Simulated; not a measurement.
By single points with CAM-B3LYP-D3(BJ)/def2-SVP this is an excited spin state. This state lies 0.82 eV above the relaxed state of multiplicity 1. The geometry has D3h symmetry (within 0.05 Å) and had no frequency check at the DFT level, so a distortion to lower symmetry isn't ruled out.

Cartesian coordinates (Å):
```xyz
22

C     -2.4501    -1.4149    -0.0001
C     -2.5122    -0.0045    -0.0012
C     -1.3352     0.7707    -0.0012
C     -1.2526     2.1777    -0.0021
C     -0.0003     2.8293    -0.0020
C      1.2522     2.1779    -0.0009
C      1.3351     0.7710     0.0001
C      2.5122    -0.0040     0.0012
C      2.4503    -1.4144     0.0021
C      1.2600    -2.1734     0.0021
C      0.0001    -1.5417     0.0010
C     -1.2596    -2.1736     0.0009
B      0.0000     0.0000    -0.0001
H     -3.3977    -1.9621    -0.0001
H     -3.4993     0.4716    -0.0020
H     -2.1586     2.7943    -0.0030
H     -0.0004     3.9236    -0.0027
H      2.1581     2.7947    -0.0009
H      3.4992     0.4723     0.0014
H      3.3981    -1.9615     0.0029
H      1.3412    -3.2663     0.0029
H     -1.3406    -3.2666     0.0017
```
Charge 0, spin multiplicity 3.

Q: Give the total energy, highest occupied spin orbital and dipole moment at the level CAM-B3LYP-D3(BJ)/def2-SVP // B3LYP-D3(BJ)/def2-SVP.

A: 
- total energy: -486.8704 Ha
- highest occupied spin orbital: -5.79 eV
- dipole moment: 0.000 e·Å
